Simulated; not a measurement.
Results of a calculation; reference values are marked as such.
Ho46+, configuration [Ne] 3s1.5 3p6 3d3 4d0.5 (fractional occupations, a model configuration).

Level of theory: Dirac Kohn-Sham, B86b exchange with PBE correlation, spin-unpolarised, spherical densities, point nucleus; open shells fill j = l - 1/2 first (a radial shooting solver on a logarithmic mesh with Libxc functionals).

Energy parts (eV):
total: -293029.48
kinetic: 326747.13
electron-nucleus: -658620.48
Hartree: 43526.54
exchange-correlation: -4682.66

Orbitals (lengths in bohr, moments of r in powers of bohr; r(max) is where P^2 peaks):
orbital,occ.,eigenvalue (eV),<r>,r(max),<r^2>,<1/r>
1s1/2,2,-58266.27,0.02073,0.01311,0.0005878,76.09
2s1/2,2,-12015.48,0.08691,0.07454,0.008970,18.39
2p1/2,2,-11591.46,0.07237,0.05606,0.006474,18.33
2p3/2,4,-10722.99,0.07938,0.06212,0.007652,15.99
3s1/2,1.5,-4474.153,0.2162,0.2039,0.05340,7.175
3p1/2,2,-4306.643,0.2047,0.1908,0.04859,7.099
3p3/2,4,-4096.112,0.2158,0.2021,0.05382,6.488
3d3/2,3,-3841.939,0.1869,0.1570,0.04050,6.363
3d5/2,0,-3793.032,0.1904,0.1601,0.04189,6.213
4d3/2,0.5,-2037.068,0.4016,0.3989,0.1847,3.324
4d5/2,0,-2018.846,0.4060,0.4036,0.1886,3.268

The highest occupied level is 4d3/2 at -2037.1 eV. The configuration is held as typed, so some empty levels lie below it. The density falls to 0.001 e/bohr^3 at r = 0.89 bohr.

Run time: the calculation behind this took 0.08 s on one thread (processor not recorded).
